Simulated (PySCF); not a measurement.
# Run times: polonium in x2c-SVPall-2c with one added diffuse shell each of s, p type

Measured wall times of calculations with PySCF 2.14 in x2c-SVPall-2c with one added diffuse shell each of s, p type (8s12p7d2f, 93 functions), with two-component X2C-1e, run from one Python driver. Hardware: 1 thread of Neoverse-N1 on a shared host, 1.3 GiB allowed. The two-electron integrals over 93 functions were computed once and kept in memory (16 CPU seconds with the set-up); the times below exclude them.

Launch command (the driver calls PySCF for each step listed in the task file):

```bash
OMP_NUM_THREADS=1 python sorun2.py TASK.json OUT
```

```
                   species                                      step  iterations  wall time (s)
Po⁺ [Xe] 4f14 5d10 6s2 6p3                            GHF, spin-free           7            4.3
Po⁺ [Xe] 4f14 5d10 6s2 6p3            GMP2 (23 electrons), spin-free                          2
Po⁺ [Xe] 4f14 5d10 6s2 6p3  GMP2 (23 electrons), screened spin-orbit                        1.4
Po⁺ [Xe] 4f14 5d10 6s1 6p4                            GHF, spin-free           8            4.8
Po⁺ [Xe] 4f14 5d10 6s1 6p4            GMP2 (23 electrons), spin-free                        1.4
Po⁺ [Xe] 4f14 5d10 6s1 6p4                  GHF, screened spin-orbit          11            9.9
Po⁺ [Xe] 4f14 5d10 6s1 6p4  GMP2 (23 electrons), screened spin-orbit                        1.4
```

Task: Roughly how long does GHF, screened spin-orbit take for Po⁺ [Xe] 4f14 5d10 6s2 6p3 here?

Result: About 11 s.

Peak memory of the process: 0.33 GiB. Times on a shared host vary from run to run.
